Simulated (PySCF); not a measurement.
An unknown is described by computed data only.

Formula: C3H13GeNSi.

| Quantity | Value |
| --- | --- |
| 13C NMR | chemical shifts (computed TMS as zero) by class: 52.9 (1 C), 25.0 (2 C) ppm [GIAO B3LYP/pcSseg-1] |
| 1H NMR | chemical shifts (computed TMS as zero) by class: 4.68 (3 H), 4.60 (3 H), 2.98 (1 H), 1.20 (6 H) ppm [GIAO B3LYP/pcSseg-1] |
| Rotational structure | rotational constants A, B, C: 1.822, 1.487, 1.004 GHz [PBE0-D3(BJ)/def2-SVP] |
| XPS | Si2p3/2 106.7, C1s 290.5 (×2), C1s 291.5, N1s 403.6, Si1s 1846.5 eV [ΔSCF SCAN, pcX-2 on the ionised atom, pcseg-1 elsewhere, spin-free X2C, 2p3/2 from a spin–orbit splitting computed afterwards within the 2p shell] |
| Polarisability | 102.0 au [CAM-B3LYP/def2-SVPD] |
| Valence photoelectron | vertical ionisation energy: 8.48 eV [ΔSCF CAM-B3LYP/def2-SVPD] |

Gas-phase values; electronic properties from PySCF, density fitting. Levels stand in brackets. Geometry: PBE0-D3(BJ)/def2-SVP, one conformer, isolated molecule. Relativistic effects, spin–orbit coupling among them, are left out (core-ionisation runs apart) although an element past zinc is present. NMR values are class means; diastereotopic atoms form classes of their own.

Question: Give a SMILES that accounts for the data.

Answer: Numbering: `[CH3:1][CH:2]([CH3:3])[N:4]([SiH3:5])[GeH3:6]`. 3 carbons fall into 2 classes; from least to most shielded: sp3 carbon bound to nitrogen [C2] (52.9 ppm), methyl carbon [C1/C3] (25.0 ppm, 2 C, up to 4.8 ppm apart in this geometry). Hydrogen classes from least to most shielded: 3 H on a germanium bonded to N and 3 H, Ge6 (4.68 ppm), 3 H on an SiH3 silicon, Si5 (4.60 ppm), 1 H on an sp3 carbon bound to nitrogen, C2 (2.98 ppm), 6 H on 2 methyl carbons, C1/C3 (1.20 ppm, a mean of values up to 0.6 ppm apart in this geometry). The core levels belong to: Si2p3/2 106.7 eV, SiH3 silicon [Si5]; C1s 290.5 eV, methyl carbon [C1/C3]; C1s 291.5 eV, sp3 carbon bound to nitrogen [C2]; N1s 403.6 eV, silicon-bound nitrogen [N4]; Si1s 1846.5 eV, SiH3 silicon [Si5]. One atom of each topological class was ionised and stands for its class. No core level of Ge was computed. The first electron is taken from the HOMO, whose largest Löwdin shares are 0.53 on the silicon-bound nitrogen, 0.09 on the SiH3 silicon, 0.07 on the germanium bonded to N and 3 H and 0.06 on the sp3 carbon bound to nitrogen. The optimised geometry has point group C1 and is an asymmetric top. Structure: `[GeH3][N](C(C)C)[SiH3]`. Computed isomers that give other values at the same levels: `CC[CH2][GeH2][NH][SiH3]` (rotational constant A: 1.962 GHz; this holds for the one conformer computed); `CCC[N]([SiH3])[GeH3]` (13C chemical shifts (computed TMS as zero) by class: 58.6 (1 C), 28.5 (1 C), 13.1 (1 C) ppm); `CC[SiH2][GeH2][NH]C` (rotational constant A: 2.133 GHz; this holds for the one conformer computed). The assignments are read from this structure; whether some other isomer fits the data as well wasn't checked. NMR values of atoms bound to Ge lack the spin–orbit term that these neighbours bring.

Shape of the structure used: `[CH3:1][CH:2]([CH3:3])[N:4]([SiH3:5])[GeH3:6]`: C1–C2–N4–Si5 133°.

Timing: 7 timed runs behind this (inputs of 19 atoms) took 27 s to 3.2 min of wall time each (median 98 s), on one thread of Arm Neoverse V1 or Arm Neoverse V2 (where recorded). For example: B3LYP/pcSseg-1 NMR shielding (2 runs), 27 to 28 s each; TDDFT CAM-B3LYP/def2-SVPD, 98 s; PBE0-D3(BJ)/def2-SVP geometry optimisation (3 runs), 2.8 to 3.2 min each. This isn't a like-for-like benchmark. Some hosts were shared, so the times are rough.
